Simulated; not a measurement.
Gas-phase electronic energies from the program, PBE0-D4/def2-TZVP geometries. CCSD(T)/CBS is the MP2 limit (def2-TZVPP, def2-QZVPP) plus CCSD(T) − MP2 in def2-TZVPP, frozen cores. This one scheme is used for every species. Functionals use def2-TZVPP. B3LYP here is the variant with VWN-RPA as its local correlation; programs differ in this. def2 core potentials past Kr. For Sn outer-core shells are correlated without core-valence functions, which leaves a few kJ/mol of doubt a bond. One conformer a species, not always the lowest.

`N[CH2][SnH2][NH2]` + SiH₄ → `[NH2][SnH2][CH2][SiH3]` + NH₃  (formal exchange of groups at a C–N bond)

`N[CH2][SnH2][NH2]`:

```xyz
12

N    -1.414   -1.020   -0.464
C    -0.270   -1.126    0.434
Sn    1.157    0.391   -0.145
N     0.359    2.250    0.056
H    -2.167   -1.633   -0.176
H    -1.161   -1.286   -1.407
H     0.203   -2.116    0.480
H    -0.589   -0.870    1.447
H     2.589    0.368    0.793
H     1.498    0.187   -1.812
H     0.413    2.593    1.006
H    -0.618    2.262   -0.211
```

SiH₄:

```xyz
5

Si    0.000    0.000    0.000
H    -0.534   -1.312   -0.444
H     1.011   -0.213    1.066
H    -1.110    0.832    0.529
H     0.633    0.692   -1.151
```

`[NH2][SnH2][CH2][SiH3]`:

```xyz
13

N    -1.490   -0.829    1.433
Sn   -0.884    1.011    0.821
C     0.699    0.922   -0.645
Si    1.151   -0.825   -1.104
H    -1.870   -1.402    0.690
H    -0.764   -1.366    1.889
H    -2.266    1.751    0.142
H    -0.337    1.809    2.228
H     1.569    1.443   -0.236
H     0.370    1.472   -1.531
H    -0.033   -1.542   -1.653
H     2.230   -0.871   -2.130
H     1.626   -1.572    0.094
```

NH₃:

Z-matrix (Å, degrees):
```
N
H 1 1.013
H 1 1.013 2 107.1
H 1 1.013 2 107.1 3 -114.5
```

| level | ΔE (kcal/mol) | difference from CCSD(T)/CBS |
| --- | --- | --- |
| PBE-D4 | -23.0 | 1.7 |
| r2SCAN-D4 | -24.3 | 0.4 |
| PBE0-D4 | -23.7 | 1.0 |
| B3LYP-D4 | -22.7 | 2.0 |
| ωB97X-V | -22.6 | 2.1 |
| ωB97M-V | -23.8 | 0.9 |
| B2PLYP | -22.7 | 2.0 |
| PBE | -22.0 | 2.7 |
| r2SCAN | -24.0 | 0.7 |
| PBE0 | -22.9 | 1.8 |
| B3LYP | -21.1 | 3.6 |
| HF/def2-TZVPP | -21.1 | 3.6 |
| MP2/def2-TZVPP | -25.3 | -0.6 |
| SCS-MP2/def2-TZVPP | -23.6 | 1.1 |
| CCSD/def2-TZVPP | -23.4 | 1.3 |
| CCSD(T)/def2-TZVPP | -23.8 | 0.9 |
| HF/def2-QZVPP | -21.2 | 3.5 |
| MP2/def2-QZVPP | -25.8 | -1.1 |
| SCS-MP2/def2-QZVPP | -24.2 | 0.5 |
| HF/CBS(def2) | -21.2 | 3.5 |
| MP2/CBS(def2) | -26.2 | -1.5 |
| CCSD/CBS(def2) | -24.3 | 0.4 |
| CCSD(T)/CBS | -24.7 | 0 |

Largest T1 diagnostic among the species: 0.012.

The D4 term adds −1.5 kcal/mol with B3LYP and −0.9 kcal/mol with PBE0; it sums over pairs of atoms, weighted by their polarisabilities, and B3LYP, whose exchange is more repulsive, gets the larger term. In def2-TZVPP, CCSD(T) changes the Hartree–Fock value by −2.7 kcal/mol (the triples alone add −0.4 kcal/mol) and MP2 changes it by −4.2 kcal/mol. From PBE to PBE0 (25 % exact exchange), in def2-TZVPP and without D4, ΔE moves by −0.8 kcal/mol.

CCSD(T)/CBS has its own doubt, a few kJ/mol and more with outer-core shells, so smaller differences from it don't rank the levels.

Wall times of runs on species here (4 to 13 atoms): PBE0-D4/def2-TZVPP single point (4 runs), 0.45 to 4.2 s each; B97M-V/def2-TZVPP single point (3 runs), 1.2 to 11 s each; r2SCAN-D4/def2-TZVPP single point (4 runs), 1.2 to 7 s each; PBE0-D4/def2-TZVP vibrational analysis (3 runs), 7.5 s to 2.8 min each; PBE0-D4/def2-TZVP relaxation (4 runs), 2 s to 3.1 min each; CCSD(T)/def2-TZVPP single point (4 runs), 1 s to 6 min each. They ran on 2 to 4 threads of AMD EPYC 7R13 or Arm Neoverse V2 (where recorded). Some hosts were shared, so the times are rough. The program was a development build.
